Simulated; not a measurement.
A set of 12 reactions (hydrogenolysis), with CCSD(T)/CBS values in kJ/mol:

| reaction | ΔE |
| --- | --- |
| `[F][Sn]([F])([SiH3])[SiH3]` + H₂ → `[F][SnH]([F])[SiH3]` + SiH₄ | 14.6 |
| `O[SiH2][NH][GeH3]` + H₂ → `[SiH3][NH][GeH3]` + H₂O | 89.4 |
| `N[Si](O)(F)CF` + H₂ → `N[SiH](O)F` + `CF` | -33.6 |
| `CC1=C(N)C1` + H₂ → `NC1=CC1` + CH₄ | -52.6 |
| `O[SiH](O)[SiH2]F` + H₂ → `O[SiH2][SiH2]F` + H₂O | 87.4 |
| `[CH3][SnH]1[CH2][InH]1` + H₂ → `[CH2]1[InH][SnH2]1` + CH₄ | -38.3 |
| `[F][Zn][N]([SiH3])[SiH3]` + H₂ → `[SiH3][N]([SiH3])[ZnH]` + H–F | 44.0 |
| `N[Si](O)(F)CF` + H₂ → `N[SiH](F)CF` + H₂O | 97.0 |
| `N[SiH]1[O][GeH2]1` + H₂ → `[O]1[SiH2][GeH2]1` + NH₃ | 57.5 |
| `CC(C)[NH][Ti]([OH])([OH])[OH]` + H₂ → `CCC` + `[NH2][Ti]([OH])([OH])[OH]` | -70.0 |
| `COC(F)Br` + H₂ → `COCF` + HBr | -75.7 |
| `C/C([SiH3])=C\O` + H₂ → `C=C(C)[SiH3]` + H₂O | -79.7 |

Calculated with an electronic-structure code (gas phase, PBE0-D4/def2-TZVP geometries, no zero-point term in ΔE). CCSD(T)/CBS is the MP2 limit (def2-TZVPP, def2-QZVPP) plus CCSD(T) − MP2 in def2-TZVPP, frozen cores. This one scheme is used for every species. DFT in def2-TZVPP. B3LYP here is the variant with VWN-RPA as its local correlation; programs differ in this. def2 core potentials past Kr. For Br, Ge, In, Sn, Ti outer-core shells are correlated without core-valence functions, which leaves a few kJ/mol of doubt a bond. Scalar relativity is left out up to krypton. One conformer a species, not always the lowest.

(1) Give the mean, mean absolute and largest difference (level minus CCSD(T)/CBS, kJ/mol) for: PBE-D4, r2SCAN-D4, B3LYP-D4, PBE, r2SCAN, PBE0, B3LYP, HF/def2-TZVPP, SCS-MP2/def2-TZVPP, CCSD(T)/def2-TZVPP, HF/def2-QZVPP, SCS-MP2/def2-QZVPP, HF/CBS(def2), MP2/CBS(def2). (Estimate.)

The largest T1 diagnostic in the set is 0.024, for `[NH2][Ti]([OH])([OH])[OH]` (customary mark 0.02).

CCSD(T)/CBS is a level of theory with its own doubt, and the functionals carry their triple-zeta basis error, so these figures describe this set and don't rank the functionals.

Answers

(1) The calculation gave: 
```
             level   mean  mean absolute  largest
            PBE-D4    2.4            6.5     19.7
         r2SCAN-D4    4.2            6.3     17.8
          B3LYP-D4    0.4            3.8     11.0
               PBE   -2.4            7.2     17.0
            r2SCAN    2.8            6.0     17.0
              PBE0   -6.3            7.9    -17.8
             B3LYP   -7.3            8.4    -24.5
     HF/def2-TZVPP  -18.3           18.3    -39.3
SCS-MP2/def2-TZVPP   -1.2            2.9     -9.7
CCSD(T)/def2-TZVPP   -2.0            2.5     -7.0
     HF/def2-QZVPP  -17.8           18.2    -39.9
SCS-MP2/def2-QZVPP    0.0            2.5     -6.1
      HF/CBS(def2)  -17.7           18.3    -39.9
     MP2/CBS(def2)    5.0            5.0      8.3
```

Wall times of runs on species here (2 to 19 atoms): PBE-D4/def2-TZVPP single point (32 runs), 0.1 to 4 s each on 2 to 4 threads, plus one NVIDIA H100 GPU for one of the runs; r2SCAN-D4/def2-TZVPP single point (32 runs), 0.2 to 9 s each on 2 to 4 threads, plus one NVIDIA H100 GPU for one of the runs; MP2/def2-QZVPP single point (20 runs), 8 to 34 s each on 2 to 4 threads, plus one NVIDIA H100 GPU for one of the runs; PBE0-D4/def2-TZVP vibrational analysis (29 runs), 0.15 s to 4.1 min each on 2 to 4 threads. They ran on various AMD EPYC, Arm Neoverse and Intel Xeon processors (where recorded). Some hosts and some GPUs were shared, so the times are rough. The program was a development build.
